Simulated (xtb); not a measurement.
C6H6O, SMILES C#CCC1=COC1. All values are semi-empirical tight-binding results from xtb (GFN2-xTB unless named), good for trends rather than for accurate numbers. Coordinates come from a GFN2-xTB optimisation. This is a generated structure with no PubChem entry under its InChIKey; it may be hypothetical. Other conformers were not sampled.

Optimised geometry:

Bonded distances (Å): C1–C2 1.196, C1–H8 1.049, C2–C3 1.453, C3–C4 1.486, C3–H9 1.093, C3–H10 1.096, C4–C5 1.336, C4–C7 1.508, C5–O6 1.384, C5–H11 1.072, O6–C7 1.445, C7–H12 1.089, C7–H13 1.089. Bond angles (°): C2–C1–H8 179.0, C1–C2–C3 178.1, C2–C3–C4 110.4, C2–C3–H9 109.5, C2–C3–H10 108.6, C4–C3–H9 109.3, C4–C3–H10 110.2, H9–C3–H10 108.8, C3–C4–C5 138.7, C3–C4–C7 133.8, C5–C4–C7 87.4, C4–C5–O6 97.1, C4–C5–H11 140.1, O6–C5–H11 122.8, C5–O6–C7 88.2, C4–C7–O6 87.3, C4–C7–H12 117.1, C4–C7–H13 116.6, O6–C7–H12 111.3, O6–C7–H13 111.5, H12–C7–H13 110.7.

Computed properties:
| Property | Result |
|---|---|
| orbital gap | 4.70 eV |
| dipole moment | 1.67 D |
| zero-point energy | 61.4 kcal/mol |
| G − E(el) at 298.15 K (modified RRHO) | 41.8 kcal/mol |
| static polarisability (D4 model) | 67.9 bohr³ |
| solvation energy, GFN2-xTB/ALPB(water) | -2.3 kcal/mol |
| solvation energy, GFN2-xTB/ALPB(methanol) | -6.7 kcal/mol |

Q: Give the IR lines (harmonic; lines under 4 % of the strongest left out, lines within 3 cm⁻¹ merged). (Estimate from the structure and the level; the computed values follow.)

A: ν (cm⁻¹): 407 (m), 474 (w), 638 (s), 740 (w), 787 (w), 904 (w), 957 (m), 969 (m), 988 (m), 1017 (w), 1053 (s), 1067 (w), 1123 (w), 1166 (w), 1226 (vs), 1268 (w), 1288 (vs), 1422 (w), 1429 (w), 1715 (w), 2294 (m), 2923 (m), 2963 (m), 2990 (m), 3001 (m), 3149 (m), 3398 (w) (against the strongest line: vs over 80 %, s over 45 %, m over 15 %, w over 4 %, vw less)

Computed atomic charges and the Wiberg bond orders between heavy atoms:
charges (e) C1 -0.11, C2 -0.02, C3 -0.04, C4 -0.04, C5 0.08, O6 -0.29, C7 0.08, H8 0.08, H9 0.06, H10 0.06, H11 0.04, H12 0.05, H13 0.06. Bond orders C1–C2 2.90, C2–C3 1.03, C3–C4 1.01, C4–C5 1.78, C5–O6 1.05, C4–C7 1.00, O6–C7 0.96.
